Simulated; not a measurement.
Program: an electronic-structure code. Geometries: PBE0-D4/def2-TZVP. ΔE: electronic, gas phase. CCSD(T)/CBS adds triple-zeta CCSD(T) − MP2 to the extrapolated MP2 energy (def2 sets, frozen cores). Functionals use def2-TZVPP. B3LYP here is the variant with VWN-RPA as its local correlation; programs differ in this. For Ge outer-core shells are correlated without core-valence functions, which leaves a few kJ/mol of doubt a bond. Scalar relativity is left out up to krypton. One conformer a species, not always the lowest.

`CC[N]([GeH3])[SiH2]Cl` + `[SiH3]N[SiH2]Cl` → `[SiH3]N([SiH2]Cl)[SiH2]Cl` + `CC[NH][GeH3]`  (ligand exchange at the Si–N bond)

`CC[N]([GeH3])[SiH2]Cl`:

```xyz
16

C     1.304    1.224    0.788
C     0.314    0.129    1.144
N    -0.406   -0.425   -0.004
Ge   -1.729    0.633   -0.749
Si    0.159   -1.850   -0.738
Cl    1.810   -1.576   -1.963
H     1.813    1.585    1.685
H     0.804    2.077    0.322
H     2.057    0.854    0.088
H     0.842   -0.689    1.649
H    -0.414    0.511    1.871
H    -2.530   -0.252   -1.711
H    -1.142    1.840   -1.505
H    -2.591    1.139    0.421
H    -0.904   -2.403   -1.604
H     0.613   -2.797    0.307
```

`[SiH3]N[SiH2]Cl`:

Z-matrix (Å, degrees):
```
Si
N 1 1.734
H 1 1.484 2 106.6
H 1 1.487 2 112.3 3 120.0
H 1 1.487 2 110.5 3 -119.6
Si 2 1.708 1 127.5 3 -13.2
H 2 1.011 1 116.1 3 179.3
Cl 6 2.065 2 113.2 1 -84.2
H 6 1.479 2 109.4 1 157.8
H 6 1.477 2 108.8 1 33.9
```

`[SiH3]N([SiH2]Cl)[SiH2]Cl`:

Cartesian coordinates in Å:
```
Si -1.371 -0.493 0.946
N 0.014 0.001 0.000
Si 1.644 -0.154 0.552
Cl 1.543 -0.995 2.432
Si -0.370 0.663 -1.546
Cl 1.409 1.164 -2.456
H -1.368 -1.948 1.226
H -1.487 0.272 2.209
H -2.538 -0.170 0.075
H 2.315 1.154 0.701
H 2.439 -1.073 -0.289
H -1.175 1.900 -1.434
H -1.053 -0.320 -2.416
```

`CC[NH][GeH3]`:

Cartesian coordinates in Å:
```
C 1.962 -0.176 -0.426
C 0.633 -0.341 0.286
N -0.444 0.289 -0.459
Ge -2.086 0.449 0.352
H 1.941 -0.662 -1.406
H 2.774 -0.626 0.151
H 2.185 0.882 -0.579
H 0.688 0.140 1.269
H 0.455 -1.412 0.478
H -0.504 -0.081 -1.398
H -3.041 1.071 -0.679
H -1.900 1.369 1.570
H -2.663 -0.903 0.841
```

```tsv
level	ΔE (kcal/mol)	difference from CCSD(T)/CBS
PBE-D4	4.1	0.1
r2SCAN-D4	3.7	-0.3
PBE0-D4	3.7	-0.3
B3LYP-D4	4.6	0.6
ωB97M-V	3.7	-0.3
B2PLYP	4.8	0.8
B3LYP	5.1	1.1
HF/def2-TZVPP	4.6	0.6
MP2/def2-TZVPP	4.3	0.3
SCS-MP2/def2-TZVPP	4.3	0.3
CCSD/def2-TZVPP	4.3	0.3
HF/def2-QZVPP	4.5	0.5
MP2/def2-QZVPP	4.1	0.1
SCS-MP2/def2-QZVPP	4.2	0.2
HF/CBS(def2)	4.5	0.5
CCSD/CBS(def2)	4.0	0.0
CCSD(T)/CBS	4.0	0
```

Largest T1 diagnostic among the species: 0.011.

CCSD(T)/CBS has its own doubt, a few kJ/mol and more with outer-core shells, so smaller differences from it don't rank the levels.

Wall times of runs on species here (10 to 16 atoms): PBE0-D4/def2-TZVPP single point (4 runs), 1.9 to 4.8 s each on 2 to 3 threads, plus one NVIDIA H100 GPU for 2 of the runs; B3LYP-D4/def2-TZVPP single point (4 runs), 2.1 to 8 s each on 2 to 3 threads, plus one NVIDIA H100 GPU for 2 of the runs; CCSD(T)/def2-TZVPP single point (4 runs), 6 to 49 s each on 2 to 3 threads, plus one NVIDIA H100 GPU for 3 of the runs; PBE0-D4/def2-TZVP vibrational analysis (3 runs), 75 s to 1.9 min each on 2 to 3 threads, plus one NVIDIA H100 GPU for 2 of the runs. The processor was AMD EPYC 7R13 (where recorded). Some hosts and some GPUs were shared, and the program was a development build.
